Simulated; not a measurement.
Bh+, configuration [Hg] 5f14 6p5 6d4 7s2 6f1 (not the ground configuration). All-electron calculation, scalar-relativistic Kohn-Sham, AM05, spin-polarised, spherical densities, finite nucleus; open shells are filled with parallel spins first (spin-orbit coupling, left out, can overturn this in heavy ions); Fermi nuclear charge, rms radius 5.97 fm (estimated from 0.836 A^(1/3) + 0.57 fm). Program: a radial shooting solver on a logarithmic mesh with Libxc functionals.

Normalised radial functions P(r) = r R(r), r in bohr:

| r | 6p down | 6d up | 6f up |
|---|---|---|---|
| 0.003125 | 0.0263 | 0.0004 | 0.0000 |
| 0.003727 | 0.0339 | 0.0006 | 0.0000 |
| 0.004444 | 0.0435 | 0.0010 | 0.0000 |
| 0.005257 | 0.0549 | 0.0015 | 0.0000 |
| 0.006268 | 0.0695 | 0.0023 | 0.0000 |
| 0.007415 | 0.0861 | 0.0035 | 0.0000 |
| 0.008842 | 0.1065 | 0.0055 | 0.0000 |
| 0.01054 | 0.1295 | 0.0084 | 0.0000 |
| 0.01247 | 0.1531 | 0.0125 | 0.0000 |
| 0.01487 | 0.1777 | 0.0188 | 0.0001 |
| 0.01759 | 0.1982 | 0.0274 | 0.0001 |
| 0.02098 | 0.2124 | 0.0399 | 0.0003 |
| 0.02502 | 0.2132 | 0.0568 | 0.0005 |
| 0.02959 | 0.1953 | 0.0777 | 0.0008 |
| 0.03529 | 0.1511 | 0.1043 | 0.0014 |
| 0.04174 | 0.0816 | 0.1331 | 0.0023 |
| 0.04977 | -0.0172 | 0.1631 | 0.0038 |
| 0.05888 | -0.1246 | 0.1860 | 0.0059 |
| 0.07021 | -0.2276 | 0.1949 | 0.0090 |
| 0.08372 | -0.2869 | 0.1777 | 0.0133 |
| 0.09904 | -0.2709 | 0.1285 | 0.0182 |
| 0.1181 | -0.1594 | 0.0405 | 0.0240 |
| 0.1397 | 0.0241 | -0.0685 | 0.0290 |
| 0.1666 | 0.2391 | -0.1825 | 0.0323 |
| 0.1986 | 0.3839 | -0.2563 | 0.0317 |
| 0.235 | 0.3722 | -0.2519 | 0.0258 |
| 0.2802 | 0.1709 | -0.1495 | 0.0134 |
| 0.3315 | -0.1438 | 0.0251 | -0.0035 |
| 0.3952 | -0.4548 | 0.2298 | -0.0236 |
| 0.4675 | -0.5755 | 0.3687 | -0.0408 |
| 0.5575 | -0.4211 | 0.3838 | -0.0520 |
| 0.6648 | -0.0183 | 0.2410 | -0.0530 |
| 0.7864 | 0.4531 | -0.0099 | -0.0436 |
| 0.9377 | 0.8574 | -0.3194 | -0.0243 |
| 1.109 | 1.0436 | -0.5839 | 0.0011 |
| 1.323 | 1.0086 | -0.7685 | 0.0326 |
| 1.577 | 0.8067 | -0.8310 | 0.0674 |
| 1.866 | 0.5571 | -0.7830 | 0.1028 |
| 2.225 | 0.3224 | -0.6510 | 0.1415 |
| 2.632 | 0.1631 | -0.4867 | 0.1793 |
| 3.138 | 0.0661 | -0.3159 | 0.2187 |
| 3.742 | 0.0215 | -0.1777 | 0.2576 |
| 4.427 | 0.0058 | -0.0885 | 0.2945 |
| 5.279 | 0.0011 | -0.0359 | 0.3350 |
| 6.245 | 0.0002 | -0.0128 | 0.3710 |
| 7.446 | 0.0000 | -0.0035 | 0.3814 |
| 8.809 | 0.0000 | -0.0008 | 0.3460 |
| 10.5 | 0.0000 | -0.0001 | 0.2653 |
| 12.53 | 0.0000 | 0.0000 | 0.1695 |
| 14.82 | 0.0000 | 0.0000 | 0.0921 |
| 17.67 | 0.0000 | 0.0000 | 0.0392 |
| 20.9 | 0.0000 | 0.0000 | 0.0137 |
| 24.92 | 0.0000 | 0.0000 | 0.0034 |

6p down: eigenvalue -60.424 eV, 4 radial nodes at r = 0.0484, 0.137, 0.308, 0.669 bohr, <r> = 1.30 bohr, 90 % of the charge inside 1.86 bohr. 6d up: eigenvalue -21.216 eV, 3 radial nodes at r = 0.126, 0.324, 0.782 bohr, <r> = 1.88 bohr, 90 % of the charge inside 2.79 bohr. 6f up: eigenvalue -2.607 eV, 2 radial nodes at r = 0.321, 1.10 bohr, <r> = 7.61 bohr, 90 % of the charge inside 11.3 bohr.

Timing: the run behind this took 0.46 s of wall time on one thread (processor not recorded).
